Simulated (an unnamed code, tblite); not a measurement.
M(CO)(SMe) with several metals: vertical triplet (eV) at several levels, gas phase, relaxed structures; the unnamed code, xTB through tblite. Core potentials for Ag, Au in the def2 sets, no spin–orbit coupling. xTB has no spin-polarisation term. Names give formal oxidation states. The structures are stationary points that may keep the symmetry of their start.

| species | state | geometry | GFN1-xTB | GFN2-xTB | PBE-D4/def2-TZVP | r2SCAN-D4/def2-TZVP | PBE0-D4/def2-TZVP |
| --- | --- | --- | --- | --- | --- | --- | --- |
| Cu(CO)(SMe) (C2H3CuOS) | singlet | r2SCAN-D4/def2-SVP | 2.78 | 2.66 | 2.86 | 2.84 | 2.91 |
| Au(CO)(SMe) (C2H3AuOS) | singlet | PBE-D4/def2-SVP | 2.76 | 2.95 | 3.04 | 3.05 | 3.08 |
| Ag(CO)(SMe) (C2H3AgOS) | singlet | PBE0-D4/def2-SVP | 2.46 | 2.56 | 2.90 | 2.89 | 2.95 |

Over the 3 species that have every level, the mean is 2.67 at GFN1-xTB, 2.72 at GFN2-xTB, 2.94 at PBE-D4/def2-TZVP, 2.93 at r2SCAN-D4/def2-TZVP, 2.98 at PBE0-D4/def2-TZVP.

Hardware: 52 timed runs behind this (inputs of 8 atoms), on 1 to 4 threads of various AMD EPYC and Arm Neoverse processors. The hosts were shared with other jobs. The unnamed code was a development build.
